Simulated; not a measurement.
The krypton ion Kr+, configuration [Ar] 3d9 4s2 4p5 5p1 (not the ground configuration).

All-electron calculation, Dirac Kohn-Sham, PBEsol, spin-unpolarised, spherical densities, point nucleus; open shells fill j = l - 1/2 first. Program: a radial shooting solver on a logarithmic mesh with Libxc functionals.

Energy parts (eV):
total: -75771.700
kinetic: 77815.930
electron-nucleus: -182112.619
Hartree: 31065.642
exchange-correlation: -2540.653

Orbitals (lengths in bohr, moments of r in powers of bohr; <r^-3> diverges for s and p1/2; r(max) is where P^2 peaks; r(90%) holds 90 % of the orbital's charge):
orbital	occ.	eigenvalue (eV)	r(max)	<r>	r(90%)	<r^-3>	small-component weight
1s1/2	2	-14179.84	0.02709	0.04151	0.0742	-	1.71e-02
2s1/2	2	-1900.649	0.1544	0.1833	0.284	-	3.39e-03
2p1/2	2	-1721.578	0.1212	0.1574	0.258	-	3.39e-03
2p3/2	4	-1667.827	0.1245	0.1614	0.263	1426	3.30e-03
3s1/2	2	-296.8918	0.4655	0.5261	0.781	-	8.46e-04
3p1/2	2	-233.6460	0.4551	0.5276	0.803	-	7.96e-04
3p3/2	4	-225.5293	0.4637	0.5377	0.818	217.5	7.74e-04
3d3/2	4	-115.4346	0.4042	0.5375	0.874	28.89	6.62e-04
3d5/2	5	-114.0645	0.4068	0.5411	0.879	27.91	6.55e-04
4s1/2	2	-43.1513	1.279	1.455	2.13	-	1.58e-04
4p1/2	2	-27.9054	1.412	1.652	2.47	-	1.24e-04
4p3/2	3	-27.0068	1.438	1.683	2.51	24.16	1.20e-04
5s1/2	0	-8.4844	3.642	4.099	5.95	-	2.39e-05
4d3/2	0	-7.5167	2.089	2.843	4.62	1.228	4.63e-05
4d5/2	0	-7.4607	2.102	2.862	4.65	1.183	4.57e-05
5p1/2	1	-5.8709	4.518	5.002	7.21	-	1.61e-05
5p3/2	0	-5.7814	4.580	5.064	7.29	2.425	1.58e-05

The highest occupied level is 5p1/2 at -5.871 eV. The configuration is held as typed, so some empty levels lie below it. The density falls to 0.001 e/bohr^3 at r = 4.65 bohr.

Time and hardware: the calculation behind this took 0.12 s (wall time) on one thread (processor not recorded).
